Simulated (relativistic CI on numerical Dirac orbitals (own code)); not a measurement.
# Fm2+: resonant inelastic scattering at the O4,5 edge

Computed with this model: Dirac-Coulomb-Breit CI, KLI orbitals optimised for each configuration, model QED, valence Slater integrals scaled by 0.8, Kramers-Heisenberg scattering through one core-hole configuration in a parametric crystal field; configurations [Rn] 5f12 → [Xe] 4f14 5d9 5f13 6s2 6p6; 80 K; core-hole width 1 eV; summed over polarisations. Incident energies are the highest absorption maxima for each field (at most a few, so the weaker spin-orbit partner edge can be absent), on the computed scale of the free ion. Intensities are in per cent of the strongest line above 0.02 eV; levels within 1 cm⁻¹ are merged; final levels count from the ground level, the first row holds all elastic scattering, lines under 0.4 are left out and each table stops after 24 rows. The scale of the Slater integrals is a model choice and moves the terms in proportion.

Field parameters in Wybourne normalisation; cubic f-shell fields have B⁴₄ = √(5/14) B⁴₀ and B⁶₄ = −√(7/2) B⁶₀. The field is a parameter set, without covalency.

S is read from ⟨S²⟩ = S(S + 1).

Oh, B40 = 3090, B60 = 400 cm⁻¹:

```
Final level (eV)  Degeneracy  Irrep     S  133.3 eV  137.3 eV  140.2 eV
           0.000           1     A1  0.98      15.1      44.5      70.2
           0.023           3     T1  0.98       3.3      66.0     100.0
           0.048           3     T2  0.98      19.4      31.0      44.6
           0.084           1     A2  0.98       0.3       0.5       0.8
           0.123           3     T2  0.98       0.5       0.7       1.2
           0.129           2      E  0.98       1.5       4.1       6.4
           0.415           3     T2  0.73       0.7       3.8       9.1
           0.493           2      E  0.75       0.3       2.5       3.3
           0.509           3     T1  0.75       0.1       0.3       3.2
           0.527           1     A1  0.75       0.3       0.2       2.1
           1.529           2      E  0.71       0.1       0.7       3.3
           1.636           3     T2  0.72       0.0       0.1       1.4
           1.653           3     T1  1.00       0.6       5.8      20.2
           1.690           2      E  0.94       0.3       6.0      14.4
           1.729           3     T2  0.94       0.1       1.4       7.4
           2.066           3     T2  0.81       0.1       1.3       3.4
           2.123           2      E  0.79       0.0       0.4       1.9
           2.134           3     T1  0.79       0.0       0.5       0.5
           2.167           1     A1  0.78       0.0       0.8       0.4
           2.253           3     T2  0.98       0.0       0.3       0.8
           3.603           3     T2  0.73       0.0       1.2       0.1
           3.675           2      E  0.58       0.0       0.9       1.2
           3.704           3     T1  0.70       0.0       0.8       3.2
           3.724           1     A1  0.69       0.0       0.9       2.8
```

Oh, B40 = -880, B60 = -870 cm⁻¹:

```
Final level (eV)  Degeneracy  Irrep     S  133.2 eV  137.3 eV  140.1 eV
           0.000           3     T2  0.98      67.2     250.9     408.5
           0.012           2      E  0.98      13.5     106.7     163.0
           0.052           3     T1  0.98      18.6      58.4     100.0
           0.054           1     A1  0.98       5.5       9.4      16.9
           0.064           3     T2  0.98      24.7      52.3      88.8
           0.081           1     A2  0.98       2.5       9.1      16.5
           0.402           2      E  0.73       0.1       0.7       1.4
           0.424           3     T1  0.74       0.5       5.9      16.8
           0.459           3     T2  0.75       0.2       4.2      10.2
           0.460           1     A1  0.76       0.2       4.0       8.3
           1.570           2      E  0.73       0.2       1.1       8.4
           1.640           3     T1  1.00       1.7      18.1      67.9
           1.674           3     T2  1.00       0.7      11.3      34.6
           1.676           3     T1  1.00       0.5       8.6      30.0
           1.692           2      E  0.92       0.5       7.4      24.0
           2.044           1     A1  0.79       0.1       1.2       2.6
           2.075           3     T1  0.79       0.1       2.3       6.1
           2.079           3     T2  0.80       0.1       1.5       2.9
           2.098           2      E  0.78       0.0       0.4       0.9
           2.191           3     T2  0.99       0.0       0.1       0.7
           3.622           2      E  0.75       0.0       0.7       2.2
           3.636           3     T1  0.75       0.0       3.7       1.4
           3.646           1     A1  0.73       0.0       1.6       0.4
           3.667           3     T2  0.71       0.1       0.9       1.4
```

D3d, B20 = -600, B40 = 820, B43 = 1820, B60 = 80, B63 = 850, B66 = 620 cm⁻¹:

| Final level (eV) | Degeneracy | Irrep | S | 133.2 eV | 137.3 eV | 140.2 eV |
| --- | --- | --- | --- | --- | --- | --- |
| 0.000 | 2 | E | 0.98 | 106.6 | 329.7 | 562.9 |
| 0.005 | 1 | A1 | 0.98 | 9.9 | 64.0 | 106.5 |
| 0.006 | 2 | E | 0.98 | 16.3 | 140.6 | 237.0 |
| 0.018 | 1 | A2 | 0.98 | 9.1 | 38.1 | 66.5 |
| 0.024 | 1 | A1 | 0.98 | 11.3 | 30.0 | 49.0 |
| 0.024 | 1 | A2 | 0.98 | 13.0 | 43.4 | 73.3 |
| 0.057 | 2 | E | 0.98 | 18.1 | 43.4 | 70.2 |
| 0.084 | 2 | E | 0.98 | 7.6 | 20.3 | 31.8 |
| 0.094 | 1 | A1 | 0.98 | 4.1 | 6.5 | 9.7 |
| 0.403 | 2 | E | 0.74 | 0.6 | 7.3 | 17.2 |
| 0.404 | 1 | A1 | 0.74 | 0.7 | 6.5 | 16.2 |
| 0.431 | 2 | E | 0.75 | 0.4 | 6.9 | 14.6 |
| 0.438 | 1 | A2 | 0.75 | 0.2 | 5.0 | 11.0 |
| 0.459 | 1 | A1 | 0.75 | 0.2 | 0.5 | 1.7 |
| 0.478 | 2 | E | 0.75 | 0.2 | 1.8 | 4.1 |
| 1.531 | 2 | E | 0.70 | 0.2 | 2.1 | 10.7 |
| 1.544 | 1 | A1 | 0.65 | 0.0 | 0.1 | 0.6 |
| 1.610 | 2 | E | 0.69 | 0.1 | 0.5 | 2.7 |
| 1.633 | 2 | E | 1.00 | 1.6 | 21.0 | 64.9 |
| 1.634 | 1 | A2 | 1.00 | 0.8 | 10.2 | 31.5 |
| 1.651 | 1 | A1 | 0.99 | 0.6 | 7.3 | 27.7 |
| 1.655 | 2 | E | 0.95 | 1.0 | 15.5 | 45.9 |
| 1.671 | 2 | E | 0.99 | 0.6 | 8.9 | 29.8 |
| 1.700 | 2 | E | 0.97 | 0.3 | 4.5 | 12.4 |

For the first field the strongest loss at the lowest incident energy is the level at 0.05 eV (S = 0.98, against 0.98 in the thermal ground state). Levels of other spin, the first over 8 % at 3.87 eV, appear because spin-orbit coupling of the core hole, and in heavier ions of the valence shell too, mixes spins.
